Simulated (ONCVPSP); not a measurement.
# Cutoff test, oxygen, ONCV

oxygen (O), optimised norm-conserving Vanderbilt (ONCV), made with ONCVPSP 4.0.1 (PBEsol, scalar-relativistic). Core [He], reference 2s2 2p4. Waves: 2s: rc 0.90 bohr, ncon 3, nbas 7, qcut 7.4 1/bohr, 3 projectors, debl 3.4 Ha; 2p: rc 1.80 bohr, ncon 4, nbas 7, qcut 9.5 1/bohr, 2 projectors, debl 2.5 Ha; d scattering state at 0.31 Ha: rc 2.18 bohr, ncon 4, nbas 8, qcut 6 1/bohr, 2 projectors, debl 0.8 Ha. Local part: polynomial inside 0.75 bohr (lpopt 5, dvloc0 0 Ha). Core correction: polynomial model core, fcfact 0.5.

For each optimised wave give the share of its norm inside rc, the residual kinetic energy above qcut (Ha) and the cutoffs (Ha) for errors of 10, 1, 0.1 and 0.01 mHa per electron.

| wave | norm inside rc | residual KE | 10 mHa | 1 mHa | 0.1 mHa | 0.01 mHa |
| --- | --- | --- | --- | --- | --- | --- |
| 2s | 0.364 | 1.9e-03 | 19.4 | 41.9 | 166.9 | not reached |
| s projector 2 | 0.060 | 1.3e-03 | 17.0 | 28.5 | 64.4 | 185.7 |
| s projector 3 | 0.041 | 3.3e-03 | 21.8 | 33.8 | 104.0 | 257.7 |
| 2p | 0.811 | 4.1e-09 | 19.7 | 25.7 | 30.6 | 34.9 |
| p projector 2 | 0.203 | 1.0e-07 | 21.9 | 28.8 | 34.3 | 38.5 |
| d projector 1 | 0.042 | 4.1e-08 | 1.1 | 4.0 | 8.2 | 11.9 |
| d projector 2 | 0.252 | 2.4e-06 | 5.6 | 9.9 | 13.6 | 16.4 |

The occupied waves need 42 Ha and 167 Ha for 1 and 0.1 mHa. Its largest configuration-test error is +1263 meV.

Time and hardware: the ONCVPSP run behind this took 4 s of wall time on one thread (processor not recorded).
